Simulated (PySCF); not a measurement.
Screening by computed properties: pick the candidate that meets the target.

Species are written as SMILES; each is one conformer at its optimised geometry, gas phase (atoms past krypton carry core potentials, spin–orbit coupling is left out); the electronic structure was computed with PySCF and density fitting.

The conformers computed, where there is a choice (atom-mapped SMILES and torsion angles):
- `[CH3:1][CH2:2][CH2:3][B:4]([F:5])[F:6]`: C1–C2–C3–B4 180°, C2–C3–B4–F5 -177°
- `[CH3:1][CH2:2][CH2:3][N:4]([SiH3:5])[GeH3:6]`: C1–C2–C3–N4 -179°, C2–C3–N4–Si5 92°
- `[CH3:1][O:2][CH2:3][CH2:4][PH:5][CH:6]1[CH2:7][CH2:8]1`: C1–O2–C3–C4 -177°, O2–C3–C4–P5 59°, C3–C4–P5–C6 -179°, C4–P5–C6–C7 -94°

Question: Wanted: HOMO–LUMO gap between 8 eV and 9.1 eV (CAM-B3LYP/def2-SVPD) and lowest singlet excitation below 7 eV (TDDFT CAM-B3LYP/def2-SVPD), at PBE0-D3(BJ)/def2-SVP geometries. Which candidate meets both?
A. `COCCPC1CC1`
B. `CCCB(F)F`
C. `CCC[N]([SiH3])[GeH3]`
D. `[O+]#[C-]->[W](<-[C-]#[O+])(<-[C-]#[O+])(<-[C-]#[O+])(<-[C-]#[O+])<-[c-]1[nH]cc[nH+]1`

Answer: C. Computed values:
```
                                                                              species  HOMO–LUMO gap  lowest singlet excitation
[O+]#[C-]->[W](<-[C-]#[O+])(<-[C-]#[O+])(<-[C-]#[O+])(<-[C-]#[O+])<-[c-]1[nH]cc[nH+]1        6.46 eV                    3.28 eV
                                                                 CCC[N]([SiH3])[GeH3]        8.99 eV                    5.88 eV
                                                                           COCCPC1CC1        9.31 eV                    6.53 eV
                                                                             CCCB(F)F       11.77 eV                    8.36 eV
```

Run times: 4 timed runs behind this (TDDFT CAM-B3LYP/def2-SVPD; inputs of 13 to 21 atoms) took 2 to 4.8 min of wall time each, on 1 to 2 threads of various Arm Neoverse and Intel Xeon processors. The hosts were shared with other jobs.
